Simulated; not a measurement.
Program: an electronic-structure code. Geometries: PBE0-D4/def2-TZVP. ΔE: electronic, gas phase. CCSD(T)/CBS is the MP2 limit (def2-TZVPP, def2-QZVPP) plus CCSD(T) − MP2 in def2-TZVPP, frozen cores. Each species was taken in one conformer, which may not be the lowest.

Consider the ligand exchange at the Si–C bond: `B[SiH2][CH2][AlH][CH3]` + ethanol → `B[SiH2]OCC` + `[CH3][AlH][CH3]`.

```json
{"species": "`B[SiH2][CH2][AlH][CH3]`", "MP2/def2-QZVPP energy (Eh)": "-637.84777"}
{"species": "`CCO`", "MP2/def2-QZVPP energy (Eh)": "-154.79876"}
{"species": "`B[SiH2]OCC`", "MP2/def2-QZVPP energy (Eh)": "-470.42112"}
{"species": "`[CH3][AlH][CH3]`", "MP2/def2-QZVPP energy (Eh)": "-322.25396"}
```

(1) Work out ΔE.

Largest T1 diagnostic among the species: 0.011.

Results:

(1) ΔE = (-470.42112) + (-322.25396) − (-637.84777) − (-154.79876) = -0.02855 Eh = -75.0 kJ/mol. CCSD(T)/CBS gives -74.4 kJ/mol.

In def2-TZVPP, CCSD(T) changes the Hartree–Fock value by +32.2 kJ/mol (the triples alone add +4.7 kJ/mol) and MP2 changes it by +32.1 kJ/mol. The D4 term adds +9.4 kJ/mol with B3LYP and +5.0 kJ/mol with PBE0; it sums over pairs of atoms, weighted by their polarisabilities, and B3LYP, whose exchange is more repulsive, gets the larger term.

B3LYP here is the variant with VWN-RPA as its local correlation; programs differ in this.

Wall times of runs on species here (9 to 15 atoms): PBE0-D4/def2-TZVPP single point (4 runs), 2.2 to 5.5 s each; MP2/def2-QZVPP single point (4 runs), 15 to 58 s each; PBE0-D4/def2-TZVP vibrational analysis (3 runs), 63 s to 3.8 min each; CCSD(T)/def2-TZVPP single point (4 runs), 30 s to 20 min each. They ran on 2 to 4 threads of Arm Neoverse V1 (where recorded). Some hosts were shared, and the program was a development build.
